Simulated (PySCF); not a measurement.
All values below come from PBE-D3(BJ)/def2-TZVP // BP86-D3(BJ)/def2-SVP (PySCF 2.14.0). All species are isolated molecules in the gas phase. 

Reference species: [Mo(F)6] (neutral, multiplicity 1).

| Property | Value |
|---|---|
| coordination number | 6 |
| mean distance from the central atom to its bonded neighbours | 1.843 Å |
| charge on the central atom (Mulliken) | 1.81 e |
| HOMO–LUMO gap | 4.33 eV |

Changed species: [Mo(CH3)6] (6 of 6 F replaced by CH3; the reference has 0 of 6 F replaced by CH3).

Question: Predict the effect on the coordination number, mean distance from the central atom to its bonded neighbours, charge on the central atom (Mulliken) and HOMO–LUMO gap.

Answer: the coordination number stays essentially unchanged; the mean distance from the central atom to its bonded neighbours rises by 0.316 Å, to 2.159 Å; the charge on the central atom (Mulliken) falls by 0.93 e, to 0.88 e; the HOMO–LUMO gap falls by 1.52 eV, to 2.81 eV.
